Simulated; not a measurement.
# Molecular dynamics of LiSiH4F

input.yaml

```yaml
crystal:
  lattice:
    - [7.074044, 0.0, 0.0]
    - [0.0, 7.074044, 0.0]
    - [0.0, 0.0, 7.074044]
  atoms:
    - { symbol: Si, position: [0.79635812, 0.05060564, 0.29455683] }
    - { symbol: H, position: [0.77319588, 0.08953584, 0.49998832] }
    - { symbol: H, position: [0.99890761, 0.01652703, 0.24717689] }
    - { symbol: H, position: [0.68432867, -0.12176435, 0.24310792] }
    - { symbol: H, position: [0.72300379, 0.21415521, 0.18350758] }
    - { symbol: Si, position: [0.60259059, 0.88076747, 0.84105265] }
    - { symbol: H, position: [0.526733, 0.84161171, 0.6481694] }
    - { symbol: H, position: [0.74169386, 0.73660152, 0.90247403] }
    - { symbol: H, position: [0.70460386, 1.06660295, 0.82965292] }
    - { symbol: H, position: [0.44029712, 0.90112641, 0.97353466] }
    - { symbol: Si, position: [0.23883331, 0.27121507, 0.54496369] }
    - { symbol: H, position: [0.28857545, 0.1668104, 0.36873877] }
    - { symbol: H, position: [0.03089326, 0.27424793, 0.57503875] }
    - { symbol: H, position: [0.33397936, 0.18222921, 0.71056842] }
    - { symbol: H, position: [0.29521315, 0.47219, 0.52753611] }
    - { symbol: Li, position: [0.30256546, 0.61791753, 0.11687027] }
    - { symbol: F, position: [0.3231435, 0.7136274, 0.33702609] }
    - { symbol: Li, position: [0.51898719, 0.61127015, 0.47220112] }
    - { symbol: F, position: [0.67450136, 0.47094091, 0.60617222] }
    - { symbol: Li, position: [0.60084083, 0.38081061, 0.82092935] }
    - { symbol: F, position: [0.4363768, 0.47791944, 0.97337783] }
basis:
  ecutwfc: 420.0
kpoints:
  mp_grid: { grid: [1, 1, 1] }
hamiltonian:
  xc: pbe
scf:
  occupations: { method: fermi_dirac, width: 0.02 }
  lower_state_search: "off"
md:
  timestep: 0.5
  n_steps: 300
  ensemble: nvt_langevin
  temperature: 700.0
  initial_velocities: maxwell_boltzmann
  seed: 91281
  friction: 0.02
```

Command:

```bash
$ dft run input.yaml --threads 1 --pin off --max-ram 3072MiB --backend cpu --events-out ev --progress --plain --runs-dir out
```

It starts from a partly relaxed structure (largest force component 0.40 eV/Å).

Output, in part (step lines):

```
md step     0: t =     0.00 fs  T =   666.7 K  F+E_penalty+E_count = -5143.37745084 eV  E_kin = 1.809640 eV  (9 SCF iters)
md step     1: t =     0.50 fs  T =   652.7 K  F+E_penalty+E_count = -5143.36072326 eV  E_kin = 1.771817 eV  (7 SCF iters)
md step     2: t =     1.00 fs  T =   631.2 K  F+E_penalty+E_count = -5143.31085399 eV  E_kin = 1.713279 eV  (7 SCF iters)
md step     3: t =     1.50 fs  T =   576.9 K  F+E_penalty+E_count = -5143.23464829 eV  E_kin = 1.565932 eV  (7 SCF iters)
md step     4: t =     2.00 fs  T =   537.8 K  F+E_penalty+E_count = -5143.14396237 eV  E_kin = 1.459791 eV  (7 SCF iters)
md step     5: t =     2.50 fs  T =   527.3 K  F+E_penalty+E_count = -5143.05437510 eV  E_kin = 1.431296 eV  (5 SCF iters)
md step     6: t =     3.00 fs  T =   530.2 K  F+E_penalty+E_count = -5142.97738659 eV  E_kin = 1.439239 eV  (6 SCF iters)
md step     7: t =     3.50 fs  T =   540.3 K  F+E_penalty+E_count = -5142.91939866 eV  E_kin = 1.466722 eV  (6 SCF iters)
[... lines left out ...]
md step   299: t =   149.50 fs  T =   794.9 K  F+E_penalty+E_count = -5142.31302307 eV  E_kin = 2.157634 eV  (6 SCF iters)
md step   300: t =   150.00 fs  T =   801.4 K  F+E_penalty+E_count = -5142.33099176 eV  E_kin = 2.175405 eV  (8 SCF iters)
```

The steps, from the saved trajectory:

```csv
time (fs),T (K),potential energy less start (eV)
0.0,667,0.000
5.0,538,0.490
10.0,384,0.678
15.0,533,0.424
20.0,417,0.372
25.0,289,0.674
30.0,364,0.635
35.0,406,0.651
40.0,384,0.762
45.0,433,0.888
50.0,523,0.705
55.0,723,0.833
60.0,686,1.114
65.0,590,1.551
70.0,816,1.255
75.0,716,1.085
80.0,611,1.293
85.0,713,1.039
90.0,845,0.711
95.0,716,1.181
100.0,792,1.262
105.0,896,0.934
110.0,818,1.131
115.0,799,1.226
120.0,618,1.319
125.0,671,1.037
130.0,768,1.038
135.0,635,1.473
140.0,544,1.632
145.0,753,1.222
150.0,801,1.046
```

All steps were run. A run of 0.15 ps of so small a system gives no equilibrium averages. Limits of this set-up: coarse k mesh.

Mean squared displacements from the first frame to the last, about the centre of mass: Si 0.24 Å², H 2.70 Å², Li 0.20 Å², F 0.18 Å².

Last frame:

```xyz
21
Lattice="7.0740 0.0000 0.0000 0.0000 7.0740 0.0000 0.0000 0.0000 7.0740" Properties=species:S:1:pos:R:3
Si 5.649 0.827 2.093
H 4.318 1.318 1.787
H 6.640 2.009 2.299
H 5.995 -0.208 3.174
H 5.701 -0.041 0.899
Si 3.947 6.082 6.519
H 2.816 5.634 5.556
H 5.231 5.363 6.412
H 4.210 7.502 6.169
H 3.618 6.182 7.906
Si 1.383 1.839 4.368
H 1.529 1.147 2.981
H 1.034 3.291 4.520
H 0.246 1.073 4.936
H 2.420 1.434 5.399
Li 2.389 4.157 1.027
F 2.720 4.592 2.913
Li 4.258 4.388 3.792
F 5.078 3.152 4.658
Li 4.433 2.280 5.937
F 3.413 3.326 7.064
```

Time of the run: 5.7 min on 1 thread of Arm Neoverse V2 (shared host), peak memory 0.38 GiB.
